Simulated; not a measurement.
Problem. These are the eigenvalues of the occupied orbitals of an atom or ion with whole-number occupations (eV). Method: scalar-relativistic Kohn-Sham, r2SCAN, spin-polarised, spherical densities, finite nucleus; meta-GGA in the generalised Kohn-Sham scheme; Fermi nuclear charge, rms radius of each element as measured or else 0.836 A^(1/3) + 0.57 fm; computed with a radial shooting solver on a logarithmic mesh with Libxc functionals.

| orbital | eigenvalue |
|---|---|
| 1s up | -110100.3 |
| 1s down | -110100.2 |
| 2s up | -20504.50 |
| 2s down | -20504.47 |
| 2p up | -17177.47 |
| 2p down | -17177.39 |
| 3s up | -5200.961 |
| 3s down | -5200.911 |
| 3p up | -4268.425 |
| 3p down | -4268.358 |
| 3d up | -3427.621 |
| 3d down | -3427.549 |
| 4s up | -1363.276 |
| 4s down | -1363.145 |
| 4p up | -1057.164 |
| 4p down | -1057.034 |
| 4d up | -737.3315 |
| 4d down | -737.1834 |
| 4f up | -395.4960 |
| 4f down | -395.3353 |
| 5s up | -349.7724 |
| 5s down | -349.4223 |
| 5p up | -256.4092 |
| 5p down | -256.1702 |
| 5d up | -154.3262 |
| 5d down | -153.9568 |
| 6s up | -106.3297 |
| 6s down | -103.8617 |
| 6p up | -81.0531 |
| 6p down | -78.2721 |

Which element is it, and in what charge state? The configuration may be excited. Open shells, if any, are filled with parallel spins first.

Solution. Z = 90, thorium, charge +6: Th6+ in [Hg] 6p4. The list shows which subshells hold electrons but not how many an open one holds; the 1s level, -4046.1 hartree, gives Z - s = 90.0 by -(Z - s)^2/2, which with screening and relativity narrows Z to a few neighbours, and the depths of the outer levels then fix element, charge and occupations together.

The run behind this took 0.21 s of wall time on one thread (processor not recorded).
